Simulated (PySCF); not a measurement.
Ligand exchange on a metal centre used in film growth or etching (Ti F-CH3). Isolated molecules, 0 K electronic values unless said otherwise. One relaxed conformer stands for each flexible species; it need not be the lowest.

Quantity: redistribution energy (mixed species minus the weighted end members), in eV.

A: 1 of 4 F replaced by CH3: [Ti(F)3(CH3)]
B: 3 of 4 F replaced by CH3: [Ti(F)(CH3)3]
C: 2 of 4 F replaced by CH3: [Ti(F)2(CH3)2]

Problem. Put the candidates in order of redistribution energy (mixed species minus the weighted end members), lowest first, for PBE-D3(BJ)/def2-TZVP // BP86-D3(BJ)/def2-SVP (PySCF).

Solution. C (-0.283 eV), A (-0.236 eV), B (-0.190 eV)
